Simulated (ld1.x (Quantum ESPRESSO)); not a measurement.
**Building the ultrasoft potential for V (Z = 23) (PBEsol, scalar-relativistic).**

ld1.x (Quantum ESPRESSO) 7.5 input, shortened:

```
&input
   title='V', zed=23., rel=1, dft='PBESOL', iswitch=3,
   config='[Ar] 3d3 4s0 4p0 4f-2'
 /
 &inputp
   pseudotype=3, tm=.true., lloc=-2, rcloc=1.85,
   nlcc=.false.
 /
7
3S  1  0   2.00   0.00  1.85  1.95  0.0
4S  2  0   0.00   0.00  1.85  1.95  0.0
3P  2  1   6.00   0.00  1.55  1.70  0.0
4P  3  1   0.00   0.00  1.55  1.70  0.0
3D  3  2   3.00   0.00  1.70  1.90  0.0
3D  3  2   0.00  -0.75  1.70  1.90  0.0
4F  4  3  -2.00   0.25  1.30  1.65  0.0
 &test
   configts(1)='3s2 3p6 3d3 4s0 4p0'
 /
```

All-electron outer shells of the reference configuration (PBEsol, scalar-relativistic, ld1.x):

```
shell  level (eV)  outermost node (bohr)  outermost maximum (bohr)
   2p     -519.18                      –                      0.21
   3s      -86.53                   0.38                      0.82
   3p      -60.44                   0.35                      0.84
   3d      -21.27                      –                      0.88
   4s      -17.57                   1.16                      2.46
   4p      -12.74                   1.27                      2.90
```

(1) Is a potential produced?

Results:

(1) No. ld1.x (Quantum ESPRESSO) 7.5 stopped with "run_pseudo: Errors in PS-KS equation": the pseudo-atom solver did not find the valence states with the expected number of nodes, which is the usual sign of a ghost state. Before that it printed "Warning: n=1, l=0 expected 0 nodes, found 1".

The calculation behind this lasted 0.65 s of wall time on one thread (processor not recorded).
